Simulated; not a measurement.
Basis-set extrapolation for `B/C=N\BO` (PBE0-D4/def2-TZVP geometry, frozen core). Multiplicity 1, RHF reference.

```csv
,def2-TZVPP,def2-QZVPP
HF,-219.565470,-219.575927
MP2 correlation,-0.804677,-0.860779
CCSD(T) correlation,-0.869798,not run
```

Energies in hartree. Use E(X) = E(∞) + A·exp(−7.88·√X) for Hartree–Fock and E(X) = E(∞) + B·X^(−2.97) for correlation, with X = 3 and 4, and add CCSD(T) minus MP2 of the smaller set to the MP2 limit.

Q: What is the CCSD(T) energy at the basis-set limit?

A: HF limit: -219.575927 + (-0.010457) × 0.13774 = -219.57737. MP2 limit: -0.860779 + (-0.056102) × 0.74074 = -0.90234. Higher-order term: -0.869798 − (-0.804677) = -0.06512. Total: -220.54483 hartree, 287.7 kJ/mol below CCSD(T)/def2-TZVPP.

Wall time of a run on this molecule: PBE0-D4/def2-TZVP vibrational analysis, 2.8 min. It ran on 2 threads of Arm Neoverse V2. Shared host; development build.
